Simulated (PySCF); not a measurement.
PySCF input (M06-2X/def2-TZVPD):

```python
from pyscf import gto, scf, dft

mol = gto.M(
    atom='''
    Si   -0.00000000   -0.00000000   -1.14275119
    Cl    0.00000000    0.00000000    0.94108922
    ''',
    basis='def2-tzvpd',
    charge=-1,
    spin=2,
    symmetry='C2v',
    verbose=4,
)

mf = dft.UKS(mol, xc='m062x').density_fit(auxbasis='def2-universal-jkfit')
mf.grids.level = 4
mf.conv_tol = 1e-9
mf.max_cycle = 100
mf.max_memory = 1500
mf.kernel()
if not mf.converged:
    mf = mf.newton()
    mf.kernel(mf.make_rdm1())
mf.analyze()
```

Output:

```
PySCF version 2.14.0

[INPUT] verbose = 4
[INPUT] num. atoms = 2
[INPUT] num. electrons = 32
[INPUT] charge = -1
[INPUT] spin (= nelec alpha-beta = 2S) = 2
[INPUT] symmetry C2v subgroup None
[INPUT] Mole.unit = angstrom
[INPUT] Symbol           X                Y                Z      unit          X                Y                Z       unit  Magmom
[INPUT]  1 Si     0.000000000000   0.000000000000  -1.142751190000 AA    0.000000000000   0.000000000000  -2.159486777621 Bohr   0.0
[INPUT]  2 Cl     0.000000000000   0.000000000000   0.941089220000 AA    0.000000000000   0.000000000000   1.778400884581 Bohr   0.0

nuclear repulsion = 60.4384940394548
point group symmetry = Coov, use subgroup C2v
symmetry origin: [0.00000000e+00 0.00000000e+00 4.87671242e-09]
symmetry axis x: [1. 0. 0.]
symmetry axis y: [0. 1. 0.]
symmetry axis z: [0. 0. 1.]
num. orbitals of irrep A1 = 39
num. orbitals of irrep A2 = 8
num. orbitals of irrep B1 = 21
num. orbitals of irrep B2 = 21
number of shells = 31
number of NR pGTOs = 141
number of NR cGTOs = 89
basis = def2-tzvpd
ecp = {}

******** <class 'pyscf.df.df_jk.DFSymAdaptedUKS'> ********
method = DFSymAdaptedUKS
initial guess = minao
damping factor = 0
level_shift factor = 0
DIIS = <class 'pyscf.scf.diis.CDIIS'>
diis_start_cycle = 1
diis_space = 8
diis_damp = 0
SCF conv_tol = 1e-09
SCF conv_tol_grad = None
SCF max_cycles = 100
direct_scf = False
number electrons alpha = 17  beta = 15
XC library pyscf.dft.libxc version 7.1.2
    S. Lehtola, C. Steigemann, M. J. T. Oliveira, and M. A. L. Marques,  SoftwareX 7, 1–5 (2018)
XC functionals = m062x
    Y. Zhao and D. G. Truhlar,  Theor. Chem. Acc. 120, 215 (2008)
    Y. Zhao and D. G. Truhlar,  Theor. Chem. Acc. 120, 215 (2008)
radial grids:
    Treutler-Ahlrichs [JCP 102, 346 (1995); DOI:10.1063/1.469408] (M4) radial grids

becke partition: Becke, JCP 88, 2547 (1988); DOI:10.1063/1.454033
pruning grids: <function nwchem_prune>
grids dens level: 4
symmetrized grids: C2v
atomic radii adjust function: <function treutler_atomic_radii_adjust>
small_rho_cutoff = 0
Freeze 0 electrons in irreps []
    32 free electrons in irreps A1 A2 B1 B2
Set gradient conv threshold to 3.16228e-05
[...]
beta  HOMO (A1) = -0.115993609501615  LUMO (A1) = 0.132666895156075
  HOMO = 0.00731041983978  LUMO = 0.132666895156  gap/eV = 3.41112
Extra cycle  E= -749.687344019716  delta_E= -4.32e-12  |g|= 1.83e-06  |ddm|= 4.64e-06
converged SCF energy = -749.687344019716  <S^2> = 2.0085244  2S+1 = 3.0056776
**** SCF Summaries ****
Total Energy =                        -749.687344019715965
Nuclear Repulsion Energy =              60.438494039454781
One-electron Energy =                -1164.217750067485440
Two-electron Energy =                  354.091912008314750
Two-electron Coulomb Energy =          403.421043791148747
DFT Exchange-Correlation Energy =      -49.329131782833997
HOMO-LUMO gap [eV] =                     3.411123439938384
Wave-function symmetry = A2
alpha occupancy for each irrep:     A1   A2   B1   B2
                                     9    0    4    4
beta  occupancy for each irrep:     A1   A2   B1   B2
                                     9    0    3    3
**** MO energy ****
alpha MO #1 (A1 #1), energy= -102.428110087814 occ= 1
alpha MO #2 (A1 #2), energy= -66.7985949119343 occ= 1
alpha MO #3 (A1 #3), energy= -9.59218219310042 occ= 1
alpha MO #4 (A1 #4), energy= -7.31188411978525 occ= 1
alpha MO #5 (B1 #1), energy= -7.31106408362933 occ= 1
alpha MO #6 (B2 #1), energy= -7.31106408362933 occ= 1
alpha MO #7 (A1 #5), energy= -5.33176942437295 occ= 1
alpha MO #8 (B1 #2), energy= -3.64419688599183 occ= 1
alpha MO #9 (B2 #2), energy= -3.64419688599183 occ= 1
alpha MO #10 (A1 #6), energy= -3.64022424485598 occ= 1
alpha MO #11 (A1 #7), energy= -0.716247112696795 occ= 1
alpha MO #12 (A1 #8), energy= -0.336908123791233 occ= 1
alpha MO #13 (B1 #3), energy= -0.211443276592032 occ= 1
alpha MO #14 (B2 #3), energy= -0.211443276592031 occ= 1
alpha MO #15 (A1 #9), energy= -0.159824218172925 occ= 1
alpha MO #16 (B1 #4), energy= 0.00731041983977665 occ= 1
alpha MO #17 (B2 #4), energy= 0.00731041983977399 occ= 1
alpha MO #18 (A1 #10), energy= 0.141065852282502 occ= 0
alpha MO #19 (B1 #5), energy= 0.184092564826398 occ= 0
alpha MO #20 (B2 #5), energy= 0.1840925648264 occ= 0
alpha MO #21 (A1 #11), energy= 0.196458031980956 occ= 0
alpha MO #22 (A1 #12), energy= 0.220958477202793 occ= 0
alpha MO #23 (A1 #13), energy= 0.269199214059743 occ= 0
alpha MO #24 (A2 #1), energy= 0.269199549134243 occ= 0
alpha MO #25 (B1 #6), energy= 0.301572056334419 occ= 0
alpha MO #26 (B2 #6), energy= 0.301572056334417 occ= 0
alpha MO #27 (A1 #14), energy= 0.322799958051462 occ= 0
alpha MO #28 (A1 #15), energy= 0.350376384795755 occ= 0
alpha MO #29 (A1 #16), energy= 0.386497342350654 occ= 0
alpha MO #30 (A2 #2), energy= 0.411222712591712 occ= 0
alpha MO #31 (A1 #17), energy= 0.411225685501405 occ= 0
alpha MO #32 (B1 #7), energy= 0.423158465177052 occ= 0
alpha MO #33 (B2 #7), energy= 0.423158465177053 occ= 0
alpha MO #34 (B1 #8), energy= 0.447639354780006 occ= 0
alpha MO #35 (B2 #8), energy= 0.447639354780013 occ= 0
alpha MO #36 (A1 #18), energy= 0.547193969549295 occ= 0
alpha MO #37 (A1 #19), energy= 0.550649325321973 occ= 0
alpha MO #38 (A2 #3), energy= 0.550657414706537 occ= 0
alpha MO #39 (B1 #9), energy= 0.597215593696896 occ= 0
alpha MO #40 (B2 #9), energy= 0.597215593696895 occ= 0
alpha MO #41 (A1 #20), energy= 0.62158598320028 occ= 0
alpha MO #42 (A1 #21), energy= 0.679830488962974 occ= 0
alpha MO #43 (B1 #10), energy= 0.758445432704755 occ= 0
alpha MO #44 (B2 #10), energy= 0.758445432704748 occ= 0
alpha MO #45 (A1 #22), energy= 0.846168862810535 occ= 0
alpha MO #46 (A2 #4), energy= 0.8461752473488 occ= 0
alpha MO #47 (A1 #23), energy= 0.857267471097022 occ= 0
alpha MO #48 (B1 #11), energy= 0.867880665402708 occ= 0
alpha MO #49 (B2 #11), energy= 0.867880665402709 occ= 0
alpha MO #50 (A1 #24), energy= 0.956331593080279 occ= 0
alpha MO #51 (B1 #12), energy= 1.21574183246885 occ= 0
alpha MO #52 (B2 #12), energy= 1.21574183246884 occ= 0
alpha MO #53 (A1 #25), energy= 1.23837801028817 occ= 0
alpha MO #54 (A2 #5), energy= 1.23840145034445 occ= 0
alpha MO #55 (A1 #26), energy= 1.24725739970881 occ= 0
alpha MO #56 (A1 #27), energy= 1.27159041055301 occ= 0
alpha MO #57 (A2 #6), energy= 1.27159711533962 occ= 0
alpha MO #58 (B1 #13), energy= 1.28127414242483 occ= 0
alpha MO #59 (B2 #13), energy= 1.28127414242483 occ= 0
alpha MO #60 (A1 #28), energy= 1.39115752298519 occ= 0
alpha MO #61 (B1 #14), energy= 1.42981507853396 occ= 0
alpha MO #62 (B2 #14), energy= 1.42981507853394 occ= 0
alpha MO #63 (A1 #29), energy= 1.49596965083504 occ= 0
alpha MO #64 (B1 #15), energy= 1.51583022746949 occ= 0
alpha MO #65 (B2 #15), energy= 1.51583022746947 occ= 0
alpha MO #66 (A1 #30), energy= 1.93475081368779 occ= 0
alpha MO #67 (A2 #7), energy= 2.16607309218967 occ= 0
alpha MO #68 (A1 #31), energy= 2.16607408401959 occ= 0
alpha MO #69 (B1 #16), energy= 2.20104331887405 occ= 0
alpha MO #70 (B2 #16), energy= 2.20104331887406 occ= 0
alpha MO #71 (A1 #32), energy= 2.23029215355027 occ= 0
alpha MO #72 (B1 #17), energy= 2.32352072840434 occ= 0
alpha MO #73 (B2 #17), energy= 2.32352072840435 occ= 0
alpha MO #74 (A1 #33), energy= 2.37334242351202 occ= 0
alpha MO #75 (A2 #8), energy= 2.37336112182141 occ= 0
alpha MO #76 (B1 #18), energy= 2.52887184306969 occ= 0
alpha MO #77 (B2 #18), energy= 2.52887184306971 occ= 0
alpha MO #78 (A1 #34), energy= 2.63945680384043 occ= 0
alpha MO #79 (B1 #19), energy= 2.65970047421499 occ= 0
alpha MO #80 (B2 #19), energy= 2.659700474215 occ= 0
alpha MO #81 (A1 #35), energy= 3.00388439335039 occ= 0
alpha MO #82 (B1 #20), energy= 6.31536872457679 occ= 0
alpha MO #83 (B2 #20), energy= 6.31536872457677 occ= 0
alpha MO #84 (A1 #36), energy= 6.58568359278285 occ= 0
alpha MO #85 (A1 #37), energy= 10.046941474165 occ= 0
alpha MO #86 (B1 #21), energy= 11.0750778143218 occ= 0
alpha MO #87 (B2 #21), energy= 11.0750778143218 occ= 0
alpha MO #88 (A1 #38), energy= 11.4257392672904 occ= 0
alpha MO #89 (A1 #39), energy= 25.335891064251 occ= 0
beta  MO #1 (A1 #1), energy= -102.426576310869 occ= 1
beta  MO #2 (A1 #2), energy= -66.7898550498019 occ= 1
beta  MO #3 (A1 #3), energy= -9.59167064484205 occ= 1
beta  MO #4 (A1 #4), energy= -7.31177835268097 occ= 1
beta  MO #5 (B1 #1), energy= -7.30860933838717 occ= 1
beta  MO #6 (B2 #1), energy= -7.30860933838717 occ= 1
beta  MO #7 (A1 #5), energy= -5.32863638405558 occ= 1
beta  MO #8 (A1 #6), energy= -3.63770941199403 occ= 1
beta  MO #9 (B1 #2), energy= -3.62993408519812 occ= 1
beta  MO #10 (B2 #2), energy= -3.62993408519811 occ= 1
beta  MO #11 (A1 #7), energy= -0.708657406273733 occ= 1
beta  MO #12 (A1 #8), energy= -0.300829883325406 occ= 1
beta  MO #13 (B1 #3), energy= -0.197422170295256 occ= 1
[...]
```

This state (charge -1, triplet) is run at the relaxed geometry of the species with charge 0 and multiplicity 2.
